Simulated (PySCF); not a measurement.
# NMR parameters of (H2In-mu-NCS)2

(H2In-mu-NCS)2, C2H4In2N2S2.

Cartesian coordinates in Å; atom numbers follow the order of the lines, from 1:
```xyz
12

In    0.5420    0.9444   -1.3649
H    -0.6843    2.0322   -1.8479
H     2.1288    0.4997   -1.8179
N     0.5508    1.0025    0.9064
C     0.9890    1.8293    1.6747
S     1.5552    2.9027    2.6761
In   -0.5169   -0.9567    1.3663
H     0.7104   -2.0431    1.8495
H    -2.1024   -0.5062    1.8170
N    -0.5226   -1.0143   -0.9056
C    -0.9751   -1.8460   -1.6603
S    -1.5594   -2.9275   -2.6426
```

GIAO calculations in PySCF 2.14 on the PBE0-D3(BJ)/def2-SVP structure: isolated species, scalar relativity only through the core potential, equivalent atoms averaged; basis pcSseg-1 (def2-TZVP on In).

(1) Give the isotropic shieldings (ppm) with PBE0, wB97X-D.

(2) And the chemical shifts, against references computed in the same way?

(3) Which part of the shielding of S6/S12 depends on the functional?

Answers

(1) 
```csv
atoms,environment,PBE0,wB97X-D
S6/S12,sulfur bonded to C,709,711
N4/N10,"nitrogen bonded to C, 2 In",121.0,123.2
C5/C11,"carbon bonded to N, S",16.0,11.0
H2/H3/H8/H9,hydrogen on a In bonded to 2 N,25.74,25.95
HOMO–LUMO gap (eV),–,5.71,9.12
```

(2) 
```tsv
atoms	nucleus, reference	PBE0	wB97X-D
S6/S12	$^{33}$S, CS2	-213	-217
N4/N10	$^{15}$N, NH3	144.7	140.8
C5/C11	$^{13}$C, TMS	168.4	173.6
H2/H3/H8/H9	$^{1}$H, TMS	5.53	5.43
```

(3) Diamagnetic: PBE0 1056, wB97X-D 1056 ppm; paramagnetic: PBE0 -347, wB97X-D -346 ppm. The diamagnetic part, set mainly by inner electrons, hardly moves; the paramagnetic part goes with low-lying magnetically allowed excitations and carries the spread.

In is described by an effective core potential, so it has no shielding of its own here; spin–orbit effects on the atoms bonded to it, which can be large, are absent, and the values of these neighbours are rough. Experimental scales use liquid or dissolved standards, which lie at an offset from isolated NH3 (liquid NH3: subtract about 20 ppm).

Wall time of the runs with 12 atoms in the input: PBE0/pcSseg-1 In:def2-TZVP NMR shielding, 63 s; wB97X-D/pcSseg-1 In:def2-TZVP NMR shielding, 70 s. They ran on one thread of Arm Neoverse V1. The times give a sense of scale, and aren't a controlled comparison. The hosts were shared, so the times are rough.
